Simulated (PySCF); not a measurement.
# Zero-point energy and free energy from harmonic frequencies

System: C$_{2}$H$_{2}$N$_{3}$ (SMILES [c]1nc[nH]n1), doublet, at the geometry optimised at the base level. Level: PBE0/STO-3G, frequencies in PySCF. Sums are taken with unrounded values, so a last digit can differ.

Electronic energy -238.197761 Eh; harmonic frequencies (cm⁻¹, unscaled): 453, 615, 653, 838, 901, 966, 1078, 1150, 1212, 1284, 1336, 1510, 1526, 3534, 3791. At 298.15 K and 1 atm the ideal-gas enthalpy is -238.145688 Eh and the entropy 66.19 cal/(mol K).

Task: Work out the zero-point energy, the thermal part of the enthalpy and the Gibbs energy.

Result: The frequencies add up to 20846 cm⁻¹; half of that over 219474.6 cm⁻¹/Eh is 0.04749 Eh = 29.80 kcal/mol (the program: 29.80). H - E - ZPE = 2.87 kcal/mol comes from translation, rotation, pV and thermally filled vibrations (RT = 0.592 kcal/mol). TS = 298.15 × 66.19/1000 = 19.74 kcal/mol = 0.03145 Eh, so G = H - TS = -238.17714 Eh.
